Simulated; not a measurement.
Consider the substitution at a C–S bond: `FC(S)[TeH]` + NH₃ → `NC(F)[TeH]` + H₂S.

Program: an electronic-structure code. Geometries: PBE0-D4/def2-TZVP. ΔE: electronic, gas phase. CCSD(T)/CBS is the MP2 limit (def2-TZVPP, def2-QZVPP) plus CCSD(T) − MP2 in def2-TZVPP, frozen cores. This one scheme is used for every species. Functionals use def2-TZVPP. B3LYP here is the variant with VWN-RPA as its local correlation; programs differ in this. HSE06 is defined as in plane-wave codes. Elements past krypton have def2 core potentials. For Te outer-core shells are correlated without core-valence functions, which leaves a few kJ/mol of doubt a bond. One conformer a species, not always the lowest.

`FC(S)[TeH]`:

Z-matrix (Å, degrees):
```
C
S 1 1.780
Te 1 2.173 2 109.3
F 1 1.374 2 112.6 3 117.5
H 1 1.089 2 111.7 3 -121.0
H 2 1.349 1 96.6 3 167.2
H 3 1.657 1 92.3 2 -66.3
```

NH₃:

```xyz
4

N    -0.249    0.082    0.104
H     0.476    0.769    0.273
H     0.064   -0.787    0.519
H    -0.292   -0.065   -0.896
```

`NC(F)[TeH]`:

Z-matrix (Å, degrees):
```
C
F 1 1.373
Te 1 2.201 2 107.1
N 1 1.399 2 110.7 3 -123.8
H 1 1.089 2 108.0 3 115.5
H 3 1.657 1 94.3 2 44.8
H 4 1.009 1 115.8 2 80.2
H 4 1.007 1 114.5 2 -146.6
```

H₂S:

Cartesian coordinates in Å:
```
S -0.284 -0.522 0.174
H 0.616 0.283 0.756
H -0.332 0.239 -0.930
```

| level | ΔE (kJ/mol) | difference from CCSD(T)/CBS |
| --- | --- | --- |
| LDA (SPW92) | -15.7 | -15.9 |
| r2SCAN-D4 | -8.5 | -8.7 |
| B3LYP-D4 | -7.1 | -7.3 |
| HSE06-D4 | -7.3 | -7.5 |
| PBE-QIDH | -6.0 | -6.2 |
| B3LYP | -10.5 | -10.7 |
| r2SCAN0 | -9.6 | -9.8 |
| LC-ωPBE | -8.7 | -8.9 |
| RPA@PBE/def2-TZVPP | -4.7 | -4.9 |
| HF/def2-SVP | -33.5 | -33.7 |
| MP2/def2-SVP | -20.6 | -20.8 |
| CCSD(T)/def2-SVP | -23.7 | -23.9 |
| CCSD/def2-TZVPP | -7.0 | -7.2 |
| CCSD(T)/def2-TZVPP | -5.2 | -5.4 |
| SCS-MP2/def2-QZVPP | 1.0 | 0.8 |
| HF/CBS(def2) | -14.9 | -15.1 |
| CCSD(T)/CBS | 0.2 | 0 |

Largest T1 diagnostic among the species: 0.012.

The D4 term adds +3.4 kJ/mol with B3LYP and +1.7 kJ/mol with PBE0; it sums over pairs of atoms, weighted by their polarisabilities, and B3LYP, whose exchange is more repulsive, gets the larger term. From BLYP to BHLYP (50 % exact exchange), in def2-TZVPP and without D4, ΔE moves by −3.1 kJ/mol.

CCSD(T)/CBS has its own doubt, a few kJ/mol and more with outer-core shells, so smaller differences from it don't rank the levels.

Wall times of runs on species here (3 to 8 atoms): PBE0-D4/def2-TZVPP single point (4 runs), 0.25 to 3.9 s each; B3LYP-D4/def2-TZVPP single point (4 runs), 0.25 to 6 s each; r2SCAN-D4/def2-TZVPP single point (4 runs), 0.45 to 7 s each; CCSD(T)/def2-QZVPP single point (2 runs), 8 to 10 s each; MP2/def2-QZVPP single point (2 runs), 8.5 to 21 s each; PBE0-D4/def2-TZVP vibrational analysis (4 runs), 2.9 s to 2.5 min each. They ran on 2 threads of various AMD EPYC and Arm Neoverse processors (where recorded). Some hosts were shared with other jobs. The program was a development build.
